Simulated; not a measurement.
A set of 12 reactions (group exchange), with CCSD(T)/CBS values in kJ/mol:

```tsv
reaction	ΔE
`O=[CH][Ga]([F])[GeH3]` + CH₃NH₂ → `O=[CH][GaH][F]` + `N[CH2][GeH3]`	67.3
`C[B]([GaH2])BF` + `C=C` → `C=[CH][GaH2]` + `CBBF`	-1.6
`Cl[SiH2][CH2][GeH3]` + `C[SiH2]F` → `F[SiH2]C[SiH2]Cl` + `[CH3][GeH3]`	3.3
`CCOC[SiH3]` + `CNC(O)(O)F` → `OC(O)(F)N[SiH3]` + `CCOCC`	-101.8
`B[SiH](Br)C=O` + GeH₄ → `B[SiH]([GeH3])C=O` + HBr	68.0
`[CH3][In]([CH3])[O][SiH3]` + `CC(C)C` → `[CH3][In]([CH3])[C](C)(C)C` + `O[SiH3]`	114.9
`[AlH2][CH2][SiH2][SiH3]` + `COC(N)(O)F` → `NC(O)(F)O[SiH3]` + `C[SiH2][CH2][AlH2]`	-164.8
`O[SiH]([SiH3])[SiH3]` + BH₃ → `B[SiH]([SiH3])[SiH3]` + H₂O	67.5
`O[CH](F)[GeH3]` + `C1=CC1` → `OC(F)C1C=C1` + GeH₄	-28.9
`CCOC[SiH3]` + `FCOBO[SiH3]` → `[SiH3]OBO[SiH3]` + `CCOCCF`	-140.1
`C/C=C\[SiH2]Cl` + `[GaH3]` → `C/C=[CH]\[GaH2]` + `[SiH3]Cl`	0.1
`C=C[Si](O)(O)C=C` + `C=CF` → `C=CC(=C)F` + `C=C[SiH](O)O`	6.7
```

Gas-phase electronic energies from the program, PBE0-D4/def2-TZVP geometries. CCSD(T)/CBS adds triple-zeta CCSD(T) − MP2 to the extrapolated MP2 energy (def2 sets, frozen cores). This one scheme is used for every species. Double bonds are as drawn, so ΔE can hold a change between cis and trans. DFT in def2-TZVPP. B3LYP here is the variant with VWN-RPA as its local correlation; programs differ in this. Elements past krypton have def2 core potentials. For Br, Ga, Ge, In outer-core shells are correlated without core-valence functions, which leaves a few kJ/mol of doubt a bond. Scalar relativity is left out up to krypton. One conformer a species, not always the lowest.

Question: Give the mean, mean absolute and largest difference (level minus CCSD(T)/CBS, kJ/mol) for: PBE-D4, PBE0-D4, ωB97X-V, ωB97M-V, B2PLYP, PBE, PBE0, B3LYP, HF/def2-TZVPP, MP2/def2-TZVPP, SCS-MP2/def2-TZVPP, CCSD(T)/def2-TZVPP, MP2/def2-QZVPP, MP2/CBS(def2). (Best estimate.)

Answer: the program gave:
| level | mean | mean absolute | largest |
| --- | --- | --- | --- |
| PBE-D4 | 4.2 | 11.7 | 32.1 |
| PBE0-D4 | 2.8 | 7.7 | 22.2 |
| ωB97X-V | 2.8 | 4.4 | 8.2 |
| ωB97M-V | 2.1 | 3.1 | 8.7 |
| B2PLYP | 1.5 | 4.0 | 12.3 |
| PBE | 4.3 | 11.3 | 29.4 |
| PBE0 | 2.9 | 7.4 | 19.9 |
| B3LYP | 3.4 | 5.4 | 17.2 |
| HF/def2-TZVPP | 1.8 | 14.2 | 34.2 |
| MP2/def2-TZVPP | -2.5 | 4.0 | -11.8 |
| SCS-MP2/def2-TZVPP | -1.1 | 4.9 | 13.0 |
| CCSD(T)/def2-TZVPP | 0.0 | 1.6 | 3.6 |
| MP2/def2-QZVPP | -2.5 | 4.2 | -13.8 |
| MP2/CBS(def2) | -2.5 | 4.3 | -14.0 |

The largest T1 diagnostic in the set is 0.016, for `O=[CH][GaH][F]` (customary mark 0.02).

CCSD(T)/CBS is a level of theory with its own doubt, and the functionals carry their triple-zeta basis error, so these figures describe this set and don't rank the functionals.

Wall times of runs on species here (2 to 22 atoms): PBE-D4/def2-TZVPP single point (46 runs), 0.25 to 8 s each on 2 to 8 threads, plus one NVIDIA H100 GPU for 3 of the runs; B97M-V/def2-TZVPP single point (39 runs), 0.55 to 13 s each on 2 to 8 threads, plus one NVIDIA H100 GPU for 2 of the runs; PBE0-D4/def2-TZVP relaxation (46 runs), 0.8 s to 2.7 min each on 2 to 8 threads, plus one NVIDIA H100 GPU for 3 of the runs; PBE0-D4/def2-TZVP vibrational analysis (38 runs), 0.8 s to 3.7 min each on 2 to 8 threads, plus one NVIDIA H100 GPU for one of the runs. They ran on various AMD EPYC, Arm Neoverse and Intel Xeon processors (where recorded). Some hosts and some GPUs were shared with other jobs. The program was a development build.
